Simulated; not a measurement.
Reactions of `C=CC[SiH](F)F`.

Gas-phase electronic energies from the program, PBE0-D4/def2-TZVP geometries. CBS: MP2 limit from def2 TZ/QZ plus the TZ coupled-cluster correction, frozen cores. This one scheme is used for every species. DFT in def2-TZVPP. B3LYP here is the variant with VWN-RPA as its local correlation; programs differ in this. Elements past krypton have def2 core potentials. For Br, Se, Sn outer-core shells are correlated without core-valence functions, which leaves a few kJ/mol of doubt a bond. Scalar relativity is left out up to krypton. Each species was taken in one conformer, which may not be the lowest.

```csv
reaction,ωB97X-V (kJ/mol),B3LYP-D4 (kJ/mol),HF/CBS(def2) (kJ/mol)
`C=CC[SiH](F)F` + `C#[C][SnH3]` → `C#C[SiH](F)F` + `C=C[CH2][SnH3]`,6,-2,7
`C=CC[SiH](F)F` + `CBr` → `F[SiH](F)Br` + `C=CCC`,-101,-98,-109
`C=CC[SiH](F)F` + `BN` → `BN[SiH](F)F` + `C=CC`,-55,-55,-73
`C=CC[SiH](F)F` + NH₃ → `N[SiH](F)F` + `C=CC`,-69,-69,-86
`C=CC[SiH](F)F` + `[SiH3]N[SiH](Cl)Cl` → `F[SiH](F)[SiH](Cl)Cl` + `C=CCN[SiH3]`,175,173,186
`C=CC[SiH](F)F` + `OC(O)F` → `OC(F)[SiH](F)F` + `C=CCO`,98,93,100
`C=CC[SiH](F)F` + `BO` → `BOC[SiH](F)F` + `C=C`,78,75,70
`C=CC[SiH](F)F` + H₂Se → `F[SiH](F)[SeH]` + `C=CC`,-51,-52,-56
`C=CC[SiH](F)F` + `CN([SiH3])[SiH2]O` → `CN([SiH2]O)[SiH](F)F` + `C=CC[SiH3]`,-21,-20,-22
`C=CC[SiH](F)F` + `ClC=C(Cl)Cl` → `C=CC[SiH](F)Cl` + `FC=C(Cl)Cl`,64,68,67
```

(1) Give the CCSD(T)/CBS values in the same order. (An estimate is asked.)

Largest T1 diagnostic: 0.014, for `C#[C][SnH3]`.

Results:

(1) The program gave: -2, -105, -58, -68, 183, 98, 82, -54, -22, 76 kJ/mol.

Wall times of runs on species here (3 to 14 atoms): PBE0-D4/def2-TZVPP single point (29 runs), 0.46 to 10 s each on 2 to 4 threads, plus one NVIDIA H100 GPU for 3 of the runs; PBE0-D4/def2-TZVP vibrational analysis (24 runs), 4.5 s to 13 min each on 2 to 4 threads. They ran on various AMD EPYC, Arm Neoverse and Intel Xeon processors (where recorded). Some hosts and some GPUs were shared, and the program was a development build.
